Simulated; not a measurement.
Reactions of C2H5F2NO, SMILES `CNC(O)(F)F`.

Computed with an electronic-structure code on PBE0-D4/def2-TZVP structures; ΔE is electronic, products minus reactants. CBS: MP2 limit from def2 TZ/QZ plus the TZ coupled-cluster correction, frozen cores. This one scheme is used for every species. Functionals use def2-TZVPP. B3LYP here is the variant with VWN-RPA as its local correlation; programs differ in this. Each species was taken in one conformer, which may not be the lowest.

```tsv
reaction	PBE-D4 (kJ/mol)	B3LYP-D4 (kJ/mol)	PBE0-D4 (kJ/mol)
`CNC(O)(F)F` + NH₃ → `NC(O)(F)F` + CH₃NH₂	14	14	14
`CNC(O)(F)F` + `CO[SiH](N)F` → `CN[SiH](F)OC` + `NC(O)(F)F`	11	11	11
`CNC(O)(F)F` + CH₃OH → `OCC(O)(F)F` + CH₃NH₂	-2	-1	-1
`CNC(O)(F)F` + `C1OC[SiH2]1` → `CC1OC[SiH2]1` + `NC(O)(F)F`	-41	-39	-41
```

Q: Give the CCSD(T)/CBS values in the same order. (Estimate.)

A: the program gave: 17, 14, -3, -41 kJ/mol.

Largest T1 diagnostic: 0.012, for `C1OC[SiH2]1`.

Wall times of runs on species here: PBE0-D4/def2-TZVP vibrational analysis (8 runs), 7.5 s to 2.7 min each. They ran on 2 to 4 threads of AMD EPYC 7R13 or Arm Neoverse V1 (where recorded), plus one NVIDIA H100 GPU for one of the runs. Some shared hosts and GPUs; development build.
